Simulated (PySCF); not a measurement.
Species: C3H10FSi2 (doublet state).
Structure used (GFN2-xTB), in Å, numbered top down from 1:
```
atom  x, y, z in Å
F1    -2.3086   -1.1825    0.4753
C2    -1.6661   -0.9001   -0.7109
C3    -0.4625   -0.0034   -0.4637
Si4   -1.0211    1.5339    0.5328
C5     0.6642   -0.7948    0.2044
Si6    2.2192    0.2281    0.5935
H7    -1.3823   -1.8670   -1.1445
H8    -2.4085   -0.4153   -1.3545
H9    -0.1144    0.3267   -1.4507
H10   -0.1735    2.6882    0.2422
H11   -2.4396    1.8154    0.3344
H12    0.9397   -1.6334   -0.4442
H13    0.2788   -1.2365    1.1268
H14    2.5477    1.0638   -0.5661
H15    3.3319   -0.6900    0.8487
H16    1.9875    1.0758    1.7649
```

The hyperfine couplings belong to this conformer and change with its torsions.

As a line formula: `FC[C@@H]([SiH2])C[SiH3]` [radical].

Method used: UKS B3LYP, pcH-1 on C F H Si, non-relativistic, mean-field spin-orbit, GIAO in PySCF. Isolated species at its GFN2-xTB geometry (one conformer only). The geometry wasn't refined by DFT: couplings that depend on bond lengths, twists or pyramidal angles can differ widely from those at the functional's own minimum, by a factor of two or more for some ions and for spin on atoms past the first row. The SCF solution wasn't tested for stability.

(1) Predict the first-order ENDOR lines of F1, H9, H10/H11, H7, H14/H15/H16 and H12 under fast tumbling at B = 341.8 mT (X band).

(2) Which pairs are centred on the nuclear Larmor frequency, and which on half the coupling?

## Answers

(1) For S = 1/2 in fast tumbling each set of equivalent nuclei gives two lines, ν± = |νn ± a/2| to first order, with νn = g_N μN B/h and μN/h = 7.62259 MHz/T.

```
     nuclei  isotope     g_N  νn (MHz)  a_iso (MHz)  lower line (MHz)  upper line (MHz)
         F1      19F  5.2577     13.70         3.91             11.74             15.65
         H9       1H  5.5857     14.55        35.64              3.27             32.37
    H10/H11       1H  5.5857     14.55        31.90              1.40             30.50
         H7       1H  5.5857     14.55         7.13             10.99             18.12
H14/H15/H16       1H  5.5857     14.55         2.07             13.52             15.59
        H12       1H  5.5857     14.55        -0.87             14.12             14.99
```

(2) Centred on νn, since |a| < 2νn: F1, H7, H14/H15/H16 and H12. Centred on |a|/2 and split by 2νn: H9 and H10/H11.

Means are taken over nuclei equivalent by connectivity, which assumes that they swap fast. The 1H value of +31.9 MHz is a mean of couplings from 28.0 to 35.8 MHz in this one geometry, not an average over conformers.

The PySCF run behind this (16 atoms in its input) needed 85 s (wall time) on one thread of Arm Neoverse V1, with a peak memory of 0.97 GiB. The host was shared with other jobs, which can slow a run.
